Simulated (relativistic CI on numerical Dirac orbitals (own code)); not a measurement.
Level scheme of Db XX

These numbers are calculated, not measured: Dirac-Coulomb-Breit CI, separate exchange-only KLI orbitals for each configuration, model QED (radiative potential, 1s self-energy scaled to tabulated hydrogen-like ionisation energies), unscaled Slater integrals (own radial code, finite nucleus).

Configuration list (outside the closed core [Kr] 4d10 4f14 5p6 5d10): 5s2 5f6 6s2, 5s2 5f8, 5s2 5f7 6s, 5s2 5f5 6s2 7s, 5s2 5f4 6s2 7s2, 5s2 5f5 6s2 8s, 5s2 5f6 7s2, 5f8 6s2. The list is cut by size and lacks configurations that can hold low levels.

The lowest level is 5s2 5f6 6s2 5D_0, with 44 % of that term; Hund's rules for 5s2 5f6 6s2 give 7F with J = 0, of which the calculation keeps J, while another term leads.

| No. | Configuration | Term | J | E (eV) | % | Next component (%) | Landé g |
| --- | --- | --- | --- | --- | --- | --- | --- |
| 1 | 5s2 5f6 6s2 | 5D | 0 | 0.0000 | 44 | 31 3P |  |
| 2 | 5s2 5f6 6s2 | 5D | 1 | 2.3516 | 46 | 44 7F | 1.497 |
| 3 | 5s2 5f6 6s2 | 7F | 2 | 4.0224 | 60 | 28 5D | 1.439 |
| 4 | 5s2 5f6 6s2 | 7F | 3 | 5.1326 | 63 | 13 5D | 1.400 |
| 5 | 5s2 5f6 6s2 | 5G | 6 | 5.8019 | 23 | 18 3H | 1.160 |
| 6 | 5s2 5f6 6s2 | 7F | 4 | 5.9304 | 58 | 13 5G | 1.375 |
| 7 | 5s2 5f6 6s2 | 7F | 0 | 6.1814 | 61 | 28 3P |  |
| 8 | 5s2 5f6 6s2 | 7F | 5 | 6.3843 | 46 | 23 5G | 1.339 |
| 9 | 5s2 5f6 6s2 | 7F | 6 | 7.8638 | 29 | 25 5L | 1.089 |
| 10 | 5s2 5f6 6s2 | 7F | 1 | 8.1563 | 39 | 26 5D | 1.353 |
| 11 | 5s2 5f6 6s2 | 3F | 2 | 8.2821 | 30 | 19 5G | 0.914 |
| 12 | 5s2 5f6 6s2 | 3G | 3 | 8.7441 | 26 | 20 5H | 0.947 |
| 13 | 5s2 5f6 6s2 | 3H | 4 | 9.3285 | 21 | 19 7F | 0.993 |
| 14 | 5s2 5f6 6s2 | 7F | 5 | 9.3722 | 22 | 22 3I | 1.022 |
| 15 | 5s2 5f6 6s2 | 5L | 7 | 9.4350 | 42 | 24 3K | 1.016 |
| 16 | 5s2 5f6 6s2 | 5D | 2 | 9.6722 | 47 | 19 5F | 1.261 |
| 17 | 5s2 5f6 6s2 | 5D | 3 | 10.5213 | 24 | 21 5G | 1.118 |
| 18 | 5s2 5f6 6s2 | 5H | 5 | 10.5619 | 16 | 15 5G | 1.075 |
| 19 | 5s2 5f6 6s2 | 5L | 8 | 10.5627 | 42 | 17 3K | 1.047 |
| 20 | 5s2 5f6 6s2 | 5L | 6 | 10.5655 | 25 | 21 7F | 1.093 |
| 21 | 5s2 5f6 6s2 | 3M | 10 | 10.5985 | 34 | 26 5L | 1.072 |
| 22 | 5s2 5f6 6s2 | 5H | 4 | 10.6765 | 28 | 24 5G | 1.075 |
| 23 | 5s2 5f6 6s2 | 5G | 2 | 10.9495 | 35 | 16 5P | 1.100 |
| 24 | 5s2 5f6 6s2 | 5L | 9 | 11.2520 | 44 | 24 3M | 1.081 |
| 25 | 5s2 5f6 6s2 | 5D | 3 | 11.5450 | 23 | 19 5G | 1.158 |
| 26 | 5s2 5f6 6s2 | 5H | 4 | 11.5687 | 24 | 17 3H | 0.986 |
| 27 | 5s2 5f6 6s2 | 5I | 5 | 11.7492 | 27 | 20 3H | 1.059 |
| 28 | 5s2 5f6 6s2 | 5D | 0 | 11.7736 | 65 | 14 1S |  |
| 29 | 5s2 5f6 6s2 | 5I | 7 | 11.7833 | 24 | 24 5H | 1.101 |
| 30 | 5s2 5f6 6s2 | 5K | 6 | 11.8154 | 29 | 17 3H | 1.062 |
| 31 | 5s2 5f6 6s2 | 5G | 4 | 12.2074 | 23 | 20 3G | 1.024 |
| 32 | 5s2 5f6 6s2 | 5G | 3 | 12.2336 | 31 | 14 3G | 0.998 |
| 33 | 5s2 5f6 6s2 | 5K | 5 | 12.3523 | 33 | 15 5H | 1.012 |
| 34 | 5s2 5f6 6s2 | 5I | 6 | 12.4102 | 23 | 20 3H | 1.062 |
| 35 | 5s2 5f6 6s2 | 5K | 8 | 12.4688 | 26 | 19 3M | 1.044 |
| 36 | 5s2 5f6 6s2 | 5F | 1 | 12.4870 | 45 | 26 3D | 0.602 |
| 37 | 5s2 5f6 6s2 | 5K | 7 | 12.8604 | 26 | 20 3K | 1.080 |
| 38 | 5s2 5f6 6s2 | 5G | 2 | 12.9691 | 56 | 17 3F | 0.685 |
| 39 | 5s2 5f6 6s2 | 3I | 6 | 12.9837 | 21 | 21 3H | 1.087 |
| 40 | 5s2 5f6 6s2 | 3F | 4 | 13.0630 | 30 | 17 5I | 1.129 |
| 41 | 5s2 5f6 6s2 | 5I | 8 | 13.1730 | 42 | 25 3K | 1.144 |
| 42 | 5s2 5f6 6s2 | 5F | 2 | 13.2141 | 23 | 17 5G | 1.154 |
| 43 | 5s2 5f6 6s2 | 5H | 3 | 13.4989 | 31 | 20 5D | 0.953 |
| 44 | 5s2 5f6 6s2 | 3O | 10 | 13.5911 | 42 | 40 5L | 1.044 |
| 45 | 5s2 5f6 6s2 | 5D | 3 | 13.6987 | 27 | 16 3F | 1.196 |
| 46 | 5s2 5f6 6s2 | 3H | 5 | 13.7207 | 35 | 25 5H | 1.064 |
| 47 | 5s2 5f6 6s2 | 5H | 4 | 14.0712 | 23 | 22 5F | 1.093 |
| 48 | 5s2 5f6 6s2 | 5H | 6 | 14.0796 | 31 | 21 5K | 1.083 |
| 49 | 5s2 5f6 6s2 | 5F | 5 | 14.1972 | 29 | 21 5G | 1.160 |
| 50 | 5s2 5f6 6s2 | 3N | 9 | 14.2404 | 34 | 34 5L | 1.021 |
| 51 | 5s2 5f6 6s2 | 3P | 1 | 14.2477 | 42 | 36 5D | 1.308 |
| 52 | 5s2 5f6 6s2 | 3M | 8 | 14.4355 | 39 | 14 3K | 1.015 |
| 53 | 5s2 5f6 6s2 | 5G | 6 | 14.4754 | 31 | 16 5L | 1.095 |
| 54 | 5s2 5f6 6s2 | 3I | 7 | 14.5494 | 26 | 15 5H | 1.092 |
| 55 | 5s2 5f6 6s2 | 5D | 4 | 14.5882 | 40 | 24 3F | 1.273 |
| 56 | 5s2 5f6 6s2 | 5G | 5 | 14.7451 | 27 | 21 5I | 1.070 |
| 57 | 5s2 5f6 6s2 | 3O | 11 | 14.8057 | 68 | 32 3N | 1.033 |
| 58 | 5s2 5f6 6s2 | 5P | 1 | 14.8590 | 39 | 27 5D | 1.510 |
| 59 | 5s2 5f6 6s2 | 5I | 7 | 15.0347 | 31 | 22 3K | 1.109 |
| 60 | 5s2 5f6 6s2 | 3H | 4 | 15.1260 | 35 | 20 3F | 1.051 |
| 61 | 5s2 5f6 6s2 | 3O | 12 | 15.1729 | 60 | 40 1Q | 1.048 |
| 62 | 5s2 5f6 6s2 | 5H | 3 | 15.2132 | 22 | 16 5F | 0.978 |
| 63 | 5s2 5f6 6s2 | 5K | 9 | 15.2532 | 45 | 20 3M | 1.102 |
| 64 | 5s2 5f6 6s2 | 3K | 6 | 15.4682 | 33 | 27 5I | 1.001 |
| 65 | 5s2 5f6 6s2 | 3H | 4 | 15.5939 | 22 | 17 5G | 0.999 |
| 66 | 5s2 5f6 6s2 | 3H | 5 | 15.6842 | 24 | 20 3G | 1.060 |
| 67 | 5s2 5f6 6s2 | 3D | 2 | 15.7254 | 20 | 19 5D | 1.082 |
| 68 | 5s2 5f6 6s2 | 3K | 7 | 15.7879 | 36 | 23 5H | 1.074 |
| 69 | 5s2 5f6 6s2 | 3M | 8 | 15.8122 | 51 | 20 5K | 1.001 |
| 70 | 5s2 5f6 6s2 | 3I | 5 | 15.8819 | 25 | 21 3G | 1.082 |

Energies count from the lowest computed level.

The mean weight of the leading LS term, summed over parents, in these 70 levels is 35 %, and that of the leading jj configuration (from the same eigenvectors) 65 %, so jj coupling describes them better and the LS labels are nominal.

At this charge energies of transitions that change n are usually good to better than 1 %, and those within a shell (Δn = 0) to a few per cent. Terms inside the open d or f shell come out 10 to 20 % too wide with unscaled integrals.

LS names give the leading component of a level, which can be under half, so a name can repeat, a term be missing and a line seem to break the LS rules.

The run behind this took 1.1 s of wall time on one thread (processor not recorded).
